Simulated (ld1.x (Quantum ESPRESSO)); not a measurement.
## LDA (PZ) PAW dataset for Th, scalar-relativistic all-electron reference.

ld1.x (Quantum ESPRESSO) 7.5 input, shortened:

```
&input
   title='Th', zed=90., rel=1, dft='PZ', iswitch=3,
   config='[Rn] 5f0 6d2 7s2 7p0'
 /
 &inputp
   pseudotype=3, lpaw=.true., tm=.true., lloc=-2, rcloc=0.65,
   nlcc=.false.,
   which_augfun='GAUSS', rmatch_augfun=0.40
 /
8
6S  1  0   2.00   0.00  0.50  0.70  0.0
7S  2  0   2.00   0.00  0.50  0.70  0.0
6P  2  1   6.00   0.00  2.45  2.70  0.0
7P  3  1   0.00   0.00  2.45  2.70  0.0
6D  3  2   2.00   0.00  2.85  3.30  0.0
6D  3  2   0.00   1.35  2.85  3.30  0.0
5F  4  3   0.00   0.00  1.35  1.65  0.0
5F  4  3   0.00   2.30  1.35  1.65  0.0
 &test
   configts(1)='5f0 6s2 6p6 6d2 7s2 7p0'
 /
```

All-electron outer shells of the reference configuration (LDA (PZ), scalar-relativistic, ld1.x):

```csv
shell,level (eV),outermost node (bohr),outermost maximum (bohr)
5p,-190.54,0.42,0.73
5d,-90.96,0.44,0.84
6s,-46.16,0.81,1.40
6p,-23.48,0.92,1.67
7s,-4.57,1.82,3.49
5f,-3.99,0.46,1.15
6d,-3.21,1.13,2.43
7p,-1.34,2.27,4.89
```

**Question.** Does the generator finish with these settings?

**Answer.** No. ld1.x (Quantum ESPRESSO) 7.5 stopped with "new_paw_hamiltonian: negative rho": the spherical valence density built from the smooth waves and the augmentation charge turned negative at some radius. The 6s radius of 0.70 bohr lies inside the outermost node of the all-electron wave at 0.81 bohr.

The run behind this lasted 0.24 s of wall time on one thread (processor not recorded).
